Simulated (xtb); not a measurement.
Species: C2H3FSi, SMILES `C=C[Si]F` (charge 0, multiplicity 1).

Question: Give a relaxed geometry from GFN2-xTB (xtb).

Answer: Several could match; the one computed here: the end point of this relaxation (other conformers can exist; outside a Z-matrix the atoms follow the SMILES, hydrogens last).
Cartesian coordinates (Å) in one orientation:
```xyz
7

C     -1.180     0.047    -0.132
C      0.088    -0.103     0.223
Si     1.538     0.444    -0.871
F      2.714    -0.057     0.173
H     -2.003    -0.265     0.494
H     -1.458     0.496    -1.074
H      0.301    -0.562     1.187
```
